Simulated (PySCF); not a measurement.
Input of a run (PBE0-D3(BJ)/def2-SVP geometry optimisation, gas phase (PySCF 2.14.0)), started from GFN2-xTB:
```
{"job": {"xc": "PBE0", "basis": "def2-SVP", "d3": "d3bj", "grid": 1, "kind": "geom"}, "charge": 0, "multiplicity": 1}
C     -2.015295    -0.499729    -0.900967
N     -1.217829     0.498872    -0.206717
C     -1.917462     1.045089     0.936116
C      0.124953     0.087902     0.031201
C      0.607271    -0.374784     1.246106
C      1.938757    -0.730859     1.383895
C      2.798428    -0.634773     0.304979
C      2.337827    -0.162929    -0.911519
C      1.010412     0.211237    -1.050630
O      0.573142     0.710250    -2.237447
H     -1.447700    -0.924829    -1.726724
H     -2.322022    -1.320283    -0.236448
H     -2.913849    -0.022608    -1.295842
H     -2.796731     1.580826     0.574790
H     -1.265585     1.747864     1.451472
H     -2.254392     0.278301     1.647522
H     -0.058950    -0.462737     2.091162
H      2.298892    -1.090180     2.336249
H      3.834913    -0.916664     0.410927
H      2.995398    -0.062563    -1.760502
H     -0.319100     1.059539    -2.088096
```

Output (energies in Eh, forces in Eh/bohr):
```
step   0  E = -440.62814810  max force = 0.014906
step   1  E = -440.63064115  max force = 0.002892
step   2  E = -440.63068495  max force = 0.001701
step   3  E = -440.63082600  max force = 0.000999
step   4  E = -440.63082259  max force = 0.001706
step   5  E = -440.63088819  max force = 0.000502
step   6  E = -440.63090471  max force = 0.001511
step   7  E = -440.63092925  max force = 0.000658
step   8  E = -440.63095023  max force = 0.000471
step   9  E = -440.63096886  max force = 0.000287
step  10  E = -440.63097931  max force = 0.000546
step  11  E = -440.63099189  max force = 0.000577
step  12  E = -440.63099710  max force = 0.000252
optimisation converged
```

Question: Summarise the run.

Answer: The energy falls by 7.5 kJ/mol over 13 energy and gradient evaluations, the largest force component goes from 0.0149 to 2.5e-04 Eh/bohr, and the atoms move by 0.243 Å rms after alignment. The bond that changes most is C9–O10 (aromatic carbon bearing oxygen to phenol-type oxygen), which shortens by 0.021 Å. Bonds longer at the end by more than 0.005 Å: 17 of 21; shorter: 1. Among the angles that change most is C9–O10–H21, from 107.1° to 102.8°. Among the dihedrals that turn most is C3–N2–C4–C5, from 29° to 49°. The energy rose by more than 1e-6 Eh at step 4. The first step brought 88 % of the lowering.

Question: What are the final bond lengths?

Answer: C1–N2 1.452 Å, N2–C3 1.447 Å, N2–C4 1.429 Å, C4–C5 1.393 Å, C5–C6 1.395 Å, C6–C7 1.395 Å, C7–C8 1.393 Å, C8–C9 1.396 Å, C9–O10 1.338 Å, C4–C9 1.409 Å, C1–H11 1.100 Å, C1–H12 1.109 Å, C1–H13 1.101 Å, C3–H14 1.101 Å, C3–H15 1.099 Å, C3–H16 1.110 Å, C5–H17 1.093 Å, C6–H18 1.092 Å, C7–H19 1.093 Å, C8–H20 1.092 Å, O10–H21 0.982 Å. Numbering counts from 1 in the input's order; the species is 2-dimethylaminophenol (`CN(C)C1=CC=CC=C1O`).

The run used 195 basis functions and 89 SCF cycles in all.

Whether it is a minimum is left open (no frequencies). One conformer, not necessarily the lowest.

The PBE0-D3(BJ)/def2-SVP geometry optimisation behind this (21 atoms in its input) took 4.6 min (wall time) on one thread (processor not recorded).
